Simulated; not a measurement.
Au(NCMe)(OH) (C₂H₄AuNO). The state is a singlet with charge 0. Geometry PBE0-D4/def2-SVP, basis def2-TZVP.

| atom | x (Å) | y (Å) | z (Å) |
| --- | --- | --- | --- |
| Au1 | 0.2518 | 0.2809 | -2.2158 |
| N2 | 0.0624 | -0.0347 | -0.2899 |
| C3 | -0.0490 | -0.2089 | 0.8453 |
| C4 | -0.1876 | -0.4285 | 2.2687 |
| H5 | 0.3618 | -1.3349 | 2.5623 |
| H6 | -1.2485 | -0.5544 | 2.5303 |
| H7 | 0.2187 | 0.4296 | 2.8239 |
| O8 | 0.4892 | 0.5049 | -4.1285 |
| H9 | 0.1013 | 1.3460 | -4.3963 |

```tsv
run	HOMO (eV)	LUMO (eV)
A	-6.07	-0.91
B	-4.98	-1.59
C	-5.67	-1.03
D	-8.55	1.44
E	-6.46	-0.53
F	-8.82	1.51
```

In the def2 sets Au takes a core potential; there is no spin–orbit coupling. LC-ωPBE has ω = 0.4 bohr⁻¹. B3LYP takes the VWN-RPA correlation.

**Question.** The runs used B3LYP, LC-ωPBE, PBE, r2SCAN0, r2SCANh, ωB97X-V. Estimate which is which.

**Answer.** A B3LYP (20 % exact exchange); B PBE (0 % exact exchange); C r2SCANh (10 % exact exchange); D ωB97X-V (range-separated); E r2SCAN0 (25 % exact exchange); F LC-ωPBE (range-separated). Exact exchange lowers occupied and raises empty levels; among semilocal functionals meta-GGAs tend to open the gap a little, and such runs are hard to tell apart. The gap grows from 3.39 eV (PBE) to 10.34 eV (LC-ωPBE).

Timing: 6 timed runs behind this (inputs of 9 atoms) took 3.4 to 12 s of wall time each (median 5.2 s), on 2 threads of Arm Neoverse V1. Of these: LC-wPBE/def2-TZVP single point, 3.6 s; wB97X-V/def2-TZVP single point, 12 s. Each time covers all that its run computed. The hosts were shared with other jobs. The program was a development build.
